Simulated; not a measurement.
Input (SVWN5/def2-TZVP):

Input:
```yaml
crystal:
  periodic: [false, false, false]
  atoms:
    - {symbol: Be, position_ang: [-0.87992344, -0.51025829, -0.68985964]}
    - {symbol: C, position_ang: [0.30537839, 0.17708570, 0.23941654]}
    - {symbol: H, position_ang: [0.85331289, -0.61161243, 0.76365012]}
    - {symbol: H, position_ang: [-0.15481764, 0.85375314, 0.96566621]}
    - {symbol: H, position_ang: [0.98892816, 0.73637827, -0.40637702]}
basis:
  gaussian:
    orbitals: def2-TZVP
hamiltonian:
  xc: {name: SVWN5}
total_charge: 1
relax: {f_tol: 0.003, max_steps: 100}
```

Output:

```
WARN dft: RAYON_NUM_THREADS=1 ignored (pool sized by the plan → 1); use --threads N
Functional definition: SVWN5
integrals: 0.01 GiB planned
453 factors; their error is unknown
mean field: 0.11 GiB planned
mean field evaluation 1: about -1438.6792 eV, gradient 1.0e2 eV
mean field evaluation 2: about -1350.6910 eV, gradient 1.6e2 eV
mean field evaluation 4: about -1461.0775 eV, gradient 1.2e1 eV
mean field evaluation 8: about -1461.5717 eV, gradient 1.1e-1 eV
mean field evaluation 16: about -1461.5599 eV, gradient 1.0e-5 eV
mean field -1461.55989928 eV, -53.7113356176 hartree, gradient 1.0e-5 eV, S^2 0.000000; 0 other end points of the search recorded, 0 dependent functions left out
the calculation of the forces begins
reference -1461.55992797 eV, -53.7113366721 hartree; 6, 6 occupied and 62, 62 virtual orbitals, 453 factors
relax step   1: F+E_penalty+E_count = -1461.55989928 eV  Δ(F+E_penalty+E_count) = +0.000e0 eV  max|allowed force component| = 4.870e-1 eV/Å  Δτ_max = 0.0000 Å  (27 SCF iters, accepted)
these checks for a lower state are left out or cut short: starts, cluster_reference, orbital_swaps, neighbouring_geometries, increment
integrals: 0.01 GiB planned
453 factors; their error is unknown
mean field: 0.11 GiB planned
mean field -1461.56795520 eV, -53.7116316671 hartree, gradient 9.1e-6 eV, S^2 0.000000; 0 other end points of the search recorded, 0 dependent functions left out
the calculation of the forces begins
reference -1461.56798418 eV, -53.7116327322 hartree; 6, 6 occupied and 62, 62 virtual orbitals, 453 factors
relax step   2: F+E_penalty+E_count = -1461.56795520 eV  Δ(F+E_penalty+E_count) = -8.056e-3 eV  max|allowed force component| = 2.237e-1 eV/Å  Δτ_max = 0.0076 Å  (28 SCF iters, accepted)
these checks for a lower state are left out or cut short: starts, cluster_reference, orbital_swaps, neighbouring_geometries, increment
integrals: 0.01 GiB planned
453 factors; their error is unknown
mean field: 0.11 GiB planned
mean field evaluation 32: about -1461.5696 eV, gradient 9.3e-6 eV
mean field -1461.56958470 eV, -53.7116915503 hartree, gradient 9.3e-6 eV, S^2 0.000000; 0 other end points of the search recorded, 0 dependent functions left out
the calculation of the forces begins
reference -1461.56961392 eV, -53.7116926240 hartree; 6, 6 occupied and 62, 62 virtual orbitals, 453 factors
relax step   3: F+E_penalty+E_count = -1461.56958470 eV  Δ(F+E_penalty+E_count) = -1.630e-3 eV  max|allowed force component| = 2.667e-2 eV/Å  Δτ_max = 0.0057 Å  (29 SCF iters, accepted)
these checks for a lower state are left out or cut short: starts, cluster_reference, orbital_swaps, neighbouring_geometries, increment
integrals: 0.01 GiB planned
453 factors; their error is unknown
mean field: 0.11 GiB planned
mean field -1461.56961768 eV, -53.7116927621 hartree, gradient 9.5e-6 eV, S^2 0.000000; 0 other end points of the search recorded, 0 dependent functions left out
the calculation of the forces begins
reference -1461.56964688 eV, -53.7116938353 hartree; 6, 6 occupied and 62, 62 virtual orbitals, 453 factors
relax step   4: F+E_penalty+E_count = -1461.56961768 eV  Δ(F+E_penalty+E_count) = -3.298e-5 eV  max|allowed force component| = 2.114e-2 eV/Å  Δτ_max = 0.0023 Å  (30 SCF iters, accepted)
these checks for a lower state are left out or cut short: starts, cluster_reference, orbital_swaps, neighbouring_geometries, increment
integrals: 0.01 GiB planned
453 factors; their error is unknown
mean field: 0.11 GiB planned
mean field -1461.56965673 eV, -53.7116941973 hartree, gradient 9.5e-6 eV, S^2 0.000000; 0 other end points of the search recorded, 0 dependent functions left out
the calculation of the forces begins
reference -1461.56968596 eV, -53.7116952716 hartree; 6, 6 occupied and 62, 62 virtual orbitals, 453 factors
relax step   5: F+E_penalty+E_count = -1461.56965673 eV  Δ(F+E_penalty+E_count) = -3.905e-5 eV  max|allowed force component| = 2.467e-3 eV/Å  Δτ_max = 0.0010 Å  (29 SCF iters, accepted)
integrals: 0.01 GiB planned
453 factors; their error is unknown
mean field: 0.11 GiB planned
mean field evaluation 64: about -1461.5804 eV, gradient 1.2e-1 eV
mean field -1461.56965673 eV, -53.7116941973 hartree, gradient 9.5e-6 eV, S^2 0.000000; 1 other end points of the search recorded, 0 dependent functions left out
the calculation of the forces begins
reference -1461.56968596 eV, -53.7116952716 hartree; 6, 6 occupied and 62, 62 virtual orbitals, 453 factors
Total energy: -1461.56968596 eV, -53.7116952716 hartree
Atom 0 at    -0.872399    -0.505895    -0.683960 Å, force     0.000873     0.000506     0.000684 eV/Å
Atom 1 at     0.296864     0.172149     0.232742 Å, force     0.000019     0.000011     0.000015 eV/Å
Atom 2 at     0.855841    -0.618512     0.766348 Å, force    -0.001116     0.002467    -0.001141 eV/Å
Atom 3 at    -0.159911     0.857933     0.969892 Å, force     0.001722    -0.001657    -0.001710 eV/Å
Atom 4 at     0.992483     0.739671    -0.412525 Å, force    -0.001498    -0.001327     0.002152 eV/Å
Dipole moment:    -0.891596    -0.517028    -0.699011 e Å
```
